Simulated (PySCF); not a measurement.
**Structure from NMR data**

Molecular formula: C6H5N3O. Simulated spectra:

¹H NMR (400 MHz, computed): δ 8.30 (s, 1H), 7.62 (m, 2H), 6.69 (m, 2H).

¹³C{¹H} NMR (computed): δ 175.3 (C), 162.8 (CH), 123.8 (CH), 120.3 (CH).

Computational details: GIAO PBE0/pcSseg-1 shieldings, GFN2-xTB geometry, in PySCF 2.14.0 with density-fitted response routines (single conformer, non-relativistic, rapidly exchanging positions averaged, no solvent).

References, each an isolated molecule treated in the same way: ¹H, ¹³C against TMS.

**Question.** Deduce the structure.

**Answer.** 
1. The formula gives 6 degrees of unsaturation (2 rings in the answer).
2. 4 carbon signals for 6 carbons: some carbons are equivalent by symmetry or fast rotation.
3. Carbon types of the structure: 1 × C, 5 × CH, which accounts for all hydrogens.
4. δC 175.3: aromatic carbon bearing nitrogen; σ withdrawal by the attached heteroatom moves it downfield of the ring CH carbons.
5. δC 162.8: aromatic CH between two ring heteroatoms.
6. δC 123.8: aromatic CH next to a ring nitrogen.
7. δC 120.3: aromatic CH.
8. δH 8.30: hydrogen on an aromatic CH between two ring heteroatoms; aromatic region.
9. δH 7.62: hydrogen on an aromatic CH next to a ring nitrogen; ring-current deshielding.
10. δH 6.69: hydrogen on an aromatic CH; aromatic region.

These data were computed for SMILES N1=C(N2C=CC=C2)ON=C1.

This is the structure that produced the data.

Shifts are as computed. Against solution values, carbons near 30 ppm lie about +3 ppm off and those near 130 ppm about +5 ppm. Of 1211 compounds with measured shifts, 218 miss one by over three times the rms of a fit or turn the order of signals round; such compounds aren't used in these exercises. Multiplicities follow the n + 1 count of equivalent neighbours, as no J values were calculated; m marks all less simple cases, F and P coupling included.

The PBE0/pcSseg-1 NMR shielding run behind this (15 atoms in its input) took 29 s of wall time on one thread (processor not recorded).
